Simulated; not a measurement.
Species: Am. Configuration: [Rn] 5f5 7s2 7p2 (not the ground configuration).

Method: scalar-relativistic Kohn-Sham, r2SCAN, spin-polarised, spherical densities, finite nucleus; open shells are filled with parallel spins first (spin-orbit coupling, left out, can overturn this in heavy ions); meta-GGA in the generalised Kohn-Sham scheme; Fermi nuclear charge, rms radius 5.9048 fm; computed with a radial shooting solver on a logarithmic mesh with Libxc functionals.

Energy parts (eV):
| part | energy |
|---|---|
| total | -826392.56 |
| kinetic | 984086.34 |
| electron-nucleus | -2101826.17 |
| Hartree | 304951.34 |
| exchange-correlation | -13604.06 |

Orbitals (lengths in bohr, moments of r in powers of bohr):
orbital  occ.  eigenvalue (eV)   <1/r>       <r^4>      <r^2>
1s up       1        -125552.8   130.0   1.651e-07  0.0002390
1s down     1        -125552.8   130.0   1.651e-07  0.0002390
2s down     1        -23817.67   30.69  0.00002223   0.003553
2s up       1        -23817.66   30.69  0.00002223   0.003553
2p up       3        -19570.78   25.17  0.00002091   0.003232
2p down     3        -19570.77   25.17  0.00002091   0.003232
3s up       1        -6102.935   11.29   0.0007810    0.02273
3s down     1        -6102.068   11.29   0.0007808    0.02273
3p up       3        -4929.084   9.747   0.0009552    0.02469
3p down     3        -4928.176   9.747   0.0009550    0.02469
3d up       5        -3955.288   8.997   0.0007425    0.02065
3d down     5        -3954.598   8.998   0.0007422    0.02064
4s up       1        -1603.738   4.932     0.01549     0.1042
4s down     1        -1603.324   4.930     0.01550     0.1042
4p up       3        -1219.380   4.311     0.02180     0.1224
4p down     3        -1219.112   4.310     0.02181     0.1224
4d up       5        -847.2448   3.891     0.02722     0.1332
4d down     5        -846.9088   3.890     0.02719     0.1332
4f up       7        -460.0719   3.547     0.02987     0.1301
4f down     7        -459.3485   3.547     0.02975     0.1300
5s up       1        -373.9053   2.234      0.2723     0.4414
5s down     1        -371.3927   2.245      0.2686     0.4385
5p up       3        -253.8953   1.924      0.4482     0.5613
5p down     3        -250.4014   1.935      0.4421     0.5572
5d up       5        -130.0595   1.613      0.8796     0.7657
5d down     5        -125.7583   1.621      0.8760     0.7618
6s up       1         -65.3444  0.9805       5.897      2.039
6s down     1         -61.8411  0.9625       6.326      2.104
6p up       3         -34.6705  0.7905       13.51      3.025
6p down     3         -32.3335  0.7704       14.78      3.154
5f up       5         -16.7172   1.103       5.661      1.699
5f down     0         -12.4766   1.083       6.952      1.828
7s up       1          -8.0050  0.3549       291.7      13.97
7s down     1          -6.6681  0.3629       269.1      13.49
7p up       2          -3.3279  0.2643       891.1      24.33
7p down     0          -1.5713  0.2764       775.4      22.70

The highest occupied level is 7p up at -3.328 eV. The configuration is held as typed, so some empty levels lie below it. The spin density at the nucleus is -25.6 e/bohr^3 (1s -0.6, 2s -1.0, 3s -24.7, 4s 32.7, 5s -104.3, 6s 93.6, 7s -21.5). Spin moment in Bohr magnetons: 7. The electron density at the nucleus is 8.749e+06 e/bohr^3 (large components only). The density falls to 0.001 e/bohr^3 at r = 5.78 bohr.

The calculation behind this took 0.28 s of wall time on one thread (processor not recorded).
